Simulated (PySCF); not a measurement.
Cl2Mn (SMILES [Cl][Mn][Cl]), sextet, geometry from GFN2-xTB (such geometries of metal compounds can be far from the true shape).

PySCF was given this input:
```python
from pyscf import gto, scf

mol = gto.M(
    atom='''
Mn    0.00000000    0.00000000    0.00000000
Cl    0.00000000    0.00000000    1.97614452
Cl   -0.00000000   -0.00000000   -1.97614452
''',
    basis='3-21g',
    spin=5,
    verbose=5,
)

mf = scf.UHF(mol)
mf.kernel()
mf.analyze()
```

Problem. What is the computed <S^2> (HF/3-21G (PySCF))?

Solution. 8.768

Problem. What dipole moment does HF/3-21G give?

Solution. 0.00 D

Problem. Give the total energy at the level HF/3-21G.

Solution. -2058.9088 Eh

Problem. Estimate the number of basis functions that HF/3-21G returns for this input.

Solution. 53

Problem. Estimate the HOMO energy that HF/3-21G returns for this input.

Solution. -12.12 eV

These values belong to the state on which the SCF converged, which isn't shown to be the lowest.
